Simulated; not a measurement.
Task: Charge is removed step by step from the 3d3/2 level of Cd27+, starting from [Ar] 3d(3/2: 3, 5/2: 0). Calculated with a radial shooting solver on a logarithmic mesh with Libxc functionals: Dirac Kohn-Sham, PBE, spin-unpolarised, spherical densities, finite nucleus; Fermi nuclear charge, rms radius 4.6087 fm. At the starting occupation the eigenvalue is -1438.3 eV. Estimate the energy to remove one whole electron from this level, the eigenvalue at the end, and how far E(n) bends from a straight line.

Result: Delta-SCF 1477.1 eV; final eigenvalue -1516.1 eV; the deviation from the straight line is -9.727 eV at 0.5 electron removed, the largest on the grid computed. Slater's transition state (half an electron removed) gives 1477.0 eV. Integrating minus the eigenvalue over the occupation (Janak's theorem) gives 1477.1 eV. The mean slope of the eigenvalue, de/dn, is 77.8 eV per electron. Ionisation energy of Cd27+ in the NIST Atomic Spectra Database: 1477 eV (theoretical).

Beside tabulated values, note that spin-unpolarised runs miss the spin-polarisation part of the exchange energy of open shells.

Timing: 9 timed runs behind this took 0.09 to 0.1 s of wall time each (median 0.1 s), on one thread (processor not recorded).
